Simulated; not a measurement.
Species: Ra2+. Configuration: [Hg] 6p5 7s1 (not the ground configuration). All-electron calculation, Dirac Kohn-Sham, BLYP, spin-unpolarised, spherical densities, finite nucleus; open shells are shared between the two j in proportion to 2j + 1; Fermi nuclear charge, rms radius 5.7211 fm. Program: a radial shooting solver on a logarithmic mesh with Libxc functionals.

Normalised radial functions P(r) = r R(r) (large component), r in bohr:

```
   r/bohr * 5d3/2, o 6p3/2 (the largest magnitude, 1.16, reaches the edge; | marks zero, & curves that meet)
 0.000669                             &
0.0007788                             &
0.0009139                             &
 0.001072                             &
 0.001259                             &
 0.001465                             &
 0.001719                             &
 0.002018                             &
 0.002368                             &
 0.002757                             &
 0.003235                             &
 0.003796                             &
 0.004419                             &
 0.005186                             &
 0.006086                             *o
 0.007142                             *o
 0.008314                             *o
 0.009757                             *o
  0.01145                             *o
  0.01344                             * o
  0.01564                             |*o
  0.01836                             |*o
  0.02154                             |* o
  0.02528                             | *o
  0.02943                             |  &
  0.03454                             |  o*
  0.04053                             |  o *
  0.04718                             | o   *
  0.05537                             |o     *
  0.06497                             o        *
  0.07625                           o |         *
  0.08876                          o  |         *
   0.1042                         o   |         *
   0.1222                        o    |       *
   0.1434                         o   |   *
    0.167                           o*|
    0.196                       *     |o
     0.23                  *          |   o
   0.2677               *             |     o
   0.3142               *             |     o
   0.3687                   *         |   o
   0.4327                          *  o
   0.5037                        o    |     *
   0.5911                    o        |               *
   0.6937                   o         |                      *
    0.814                     o       |                          *
   0.9476                          o  |                          *
    1.112                             |    o                 *
    1.305                             |           o     *
    1.531                             |           *    o
    1.783                             |      *           o
    2.092                             |   *             o
    2.455                             | *            o
    2.858                             |*          o
    3.354                             *      o
    3.936                             *   o
    4.619                             * o
    5.377                             *o
    6.311                             &
    7.405                             &
     8.69                             &
    10.12                             &
    11.87                             &
```

5d3/2: eigenvalue -88.663 eV, 2 radial nodes at r = 0.163, 0.454 bohr, <r> = 0.978 bohr, 90 % of the charge inside 1.43 bohr. 6p3/2: eigenvalue -29.997 eV, 4 radial nodes at r = 0.0658, 0.186, 0.431, 1.01 bohr, <r> = 2.09 bohr, 90 % of the charge inside 3.01 bohr.

Run time: the calculation behind this needed 0.21 s (wall time) on one thread (processor not recorded).
